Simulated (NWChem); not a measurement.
|  | SMILES | formula | geometry optimised at |
|---|---|---|---|
| A | N#CC(F)(F)[SiH3] | C2H3F2NSi | B3LYP/6-31G* (spherical d) |
| B | FC1=CC[SiH2]1 | C3H5FSi | PBE0/def2-SVP |
| C | N#CC[SiH](F)F | C2H3F2NSi | B3LYP/6-31G* (spherical d) |
| D | F[C@H]1N=C[Si@@H]1F | C2H3F2NSi | B3LYP/6-31G* (spherical d) |

Question: Rank by dipole moment, lowest first, as NWChem gives it at M06-2X/def2-TZVP. Flexible species stand in one conformer each, which need not be the lowest.

Answer: B (1.62 D), D (1.96 D), C (2.97 D), A (3.37 D)
